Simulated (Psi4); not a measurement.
Br3In, triplet, at a GFN2-xTB geometry of the parent state (such geometries of metal compounds can be far from the true shape) (a higher spin typed on purpose: for a closed-shell molecule this is an excited state) (all electrons, no relativity).

The Psi4 input:
```
memory 2 GB

molecule {
0 3
  In   -0.00000000   -0.00000000   -0.00000000
  Br   -1.98881671   -1.48844692   -0.19430253
  Br    0.00646487    2.22371074   -1.12413895
  Br    1.98235183   -0.73526381    1.31844148
}

set basis sto-3g
set reference rohf
set scf_type pk

energy('scf')
print_variables()
```

What is the computed number of basis functions (HF/STO-3G (Psi4))?

81

Give the dipole moment at the level HF/STO-3G.

0.00 D

What total energy does HF/STO-3G give?

-13316.8681 Eh

These values belong to the state on which the SCF converged, which isn't shown to be the lowest.
